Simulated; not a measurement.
Start from `C[Si](C)(C)[CH2][Ga]([Cl])[Cl]` and change one atom or group to get `C[Si](C)(C)[CH2][In]([Cl])[Cl]`.

PBE0-D4/def2-TZVP geometries, multiplicity 1. Each molecule was computed in one conformer, which needn't be the lowest.

Elements past krypton have def2 core potentials. Scalar relativity is left out up to krypton.

```
                                        property  `C[Si](C)(C)[CH2][Ga]([Cl])[Cl]`
              LUMO energy (PBE0/def2-TZVPP) / eV                             -1.07
  size of the dipole moment (PBE/def2-TZVPP) / D                              3.36
size of the dipole moment (B3LYP/def2-TZVPP) / D                              3.39
               HOMO energy (PBE/def2-TZVPP) / eV                             -7.02
           LUMO energy (ωB97M-V/def2-TZVPP) / eV                              0.67
         HOMO–LUMO gap (ωB97M-V/def2-TZVPP) / eV                             11.06
```

What does the change do to each property? (An estimate is asked.)

Computed: 
```csv
property,`C[Si](C)(C)[CH2][In]([Cl])[Cl]`,shift
LUMO energy (PBE0/def2-TZVPP) / eV,-1.60,-0.53
size of the dipole moment (PBE/def2-TZVPP) / D,4.32,0.96
size of the dipole moment (B3LYP/def2-TZVPP) / D,4.38,0.99
HOMO energy (PBE/def2-TZVPP) / eV,-6.91,0.11
LUMO energy (ωB97M-V/def2-TZVPP) / eV,0.10,-0.57
HOMO–LUMO gap (ωB97M-V/def2-TZVPP) / eV,10.31,-0.75
```

With PBE0 the HOMO rises by 0.15 eV and the LUMO falls by 0.53 eV, so the gap narrows by about 0.68 eV. PBE moves the HOMO by 0.11 eV and ωB97M-V by 0.19 eV. Dipoles are sizes alone; their direction can turn.

Positive LUMOs are unbound, so they and the gaps depend on the basis.

B3LYP here is the variant with VWN-RPA as its local correlation; programs differ in this.

Wall times of runs on species here (19 atoms): PBE0-D4/def2-TZVPP single point (2 runs), 3.7 to 4.2 s each; B97M-V/def2-TZVPP single point (2 runs), 4.1 to 5.5 s each; wB97M-V/def2-TZVPP single point (2 runs), 4.8 to 9.5 s each; PBE0-D4/def2-TZVP relaxation (2 runs), 47 to 55 s each. They ran on one NVIDIA H100 GPU, with 4 threads of AMD EPYC 7R13. The hosts and some GPUs were shared, so the times are rough. The program was a development build.
